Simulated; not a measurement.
Problem. Predict a relaxed structure of (MeBe-mu-F)2 (C2H6Be2F2), charge 0, singlet, at r2SCAN-D4/def2-SVP.

Solution. 
Cartesian coordinates in Å:
```
Be -1.125 -0.191 -0.061
C -2.770 -0.507 -0.187
F -0.042 -0.178 1.110
Be 1.117 0.223 0.090
C 2.769 0.508 0.190
F 0.034 0.215 -1.081
H -3.286 -0.506 0.788
H -2.963 -1.497 -0.641
H -3.291 0.223 -0.832
H 3.357 -0.377 -0.117
H 3.098 1.330 -0.470
H 3.102 0.759 1.212
```
 This is one stationary point.

Timing: the r2SCAN-D4/def2-SVP relaxation behind this (12 atoms in its input) took 12 s on 4 threads of Arm Neoverse V1. The host was shared, and the program was a development build.
